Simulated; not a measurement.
Input (RI-MP2/cc-pV(Q+d)Z): A basis named .json is the Basis Set Exchange file of that set.

Input:
```yaml
crystal:
  periodic: [false, false, false]
  atoms:
    - {symbol: B, position_ang: [0.09430468, -0.35799188, -1.21042210]}
    - {symbol: H, position_ang: [-0.60782282, 0.07899554, -2.06759902]}
    - {symbol: H, position_ang: [0.87309333, -1.22082555, -1.47607758]}
    - {symbol: P, position_ang: [-0.13240901, 0.18225991, 0.57830281]}
    - {symbol: H, position_ang: [1.24934115, 0.19789069, 0.92124490]}
basis:
  gaussian:
    orbitals: cc-pV_Q+d_Z.json
    fitting: {mean_field: def2-universal-jkfit, correlation: cc-pVQZ-RIFIT.json}
magnetization: {spin_polarized: true, initial_magnetization: 1}
correlation: {method: mp2, electrons: outside_noble_gas}
```

Output:

```
WARN dft: RAYON_NUM_THREADS=1 ignored (pool sized by the plan → 1); use --threads N
Functional definition: HF
integrals: 0.13 GiB planned
257 factors; integrals over basis functions are off by at most 6.4e0 eV
455 factors; integrals over basis functions are off by at most 5.3e-1 eV
mean field: 0.46 GiB planned
mean field evaluation 1: about -9989.3547 eV, gradient 1.0e1 eV
mean field evaluation 2: about -9990.4118 eV, gradient 3.7e0 eV
mean field evaluation 4: about -9990.6406 eV, gradient 6.2e-1 eV
mean field evaluation 8: about -9990.6578 eV, gradient 2.5e-6 eV
mean field -9990.65777980 eV, -367.1499014966 hartree, gradient 2.5e-6 eV, S^2 0.768499; 0 other end points of the search recorded, 0 dependent functions left out
6 core orbitals not correlated
reference -9990.65777980 eV, -367.1499014966 hartree; 6, 5 occupied and 197, 198 virtual orbitals, 455 factors
second order -6.73597229 eV of doubles, -0.00000000 eV of singles
Total energy: -9997.39375209 eV, -367.3974439124 hartree
```
